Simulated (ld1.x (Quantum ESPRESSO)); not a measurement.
# Pseudopotential generation for terbium: TM, LDA (PZ), scalar-relativistic.

Tb (Z = 65), norm-conserving Troullier–Martins (Kleinman–Bylander form), made with ld1.x (Quantum ESPRESSO) 7.5 (LDA (PZ), scalar-relativistic). Core [Kr] 4d10 4f8, reference 5s2 5p6 5d1 6s2 6p0. Waves: 5p (bound): rc 1.35 bohr; 5d (bound): rc 3.50 bohr; 5s (bound): rc 1.80 bohr. Local part: the s channel. Core correction: Bessel-smoothed model core inside 1.35 bohr.

Occupied shells without a wave of their own: 6s. They enter only through the test configuration that unscreens the potential, and ld1.x also counts them in the model core charge.

All-electron outer shells of the reference configuration (LDA (PZ), scalar-relativistic, ld1.x):

```
shell  level (eV)  outermost node (bohr)  outermost maximum (bohr)
   4d     -153.73                   0.26                      0.55
   5s      -51.40                   0.64                      1.16
   5p      -27.99                   0.69                      1.33
   4f       -9.17                      –                      0.55
   6s       -4.34                   1.57                      3.28
   5d       -2.59                   0.77                      1.97
   6p       -1.39                   1.89                      4.54
```

What the tests gave:

```
Cutoffs needed           : 70 Ry and 100 Ry (the cutoffs (Ry, on a coarse ladder) from which the occupation-weighted sum of valence levels, in a spherical-Bessel basis at the reference potential, stays within 10 and 1 mRy of its value at 400 Ry)
Ghost test               : no extra level below or beside the all-electron valence levels (p, d, s, f tested) (spherical-Bessel basis up to 400 Ry, 20 bohr box)
Largest excitation error : -2884 meV (all-electron minus pseudo) for 5s2 5p6 5d0 6s0 6p0, out of 7 test configurations
```

The potential misses its own reference levels by up to 0.4 eV. ld1.x takes every shell without a wave as core, so the model core holds the 6s electrons as well and exchange and correlation see them twice. This cancels in the reference configuration, but the file is broken for other ones, and its errors say nothing about a proper core correction.

Generation and tests took about 3.9 s on one core of a shared server CPU.
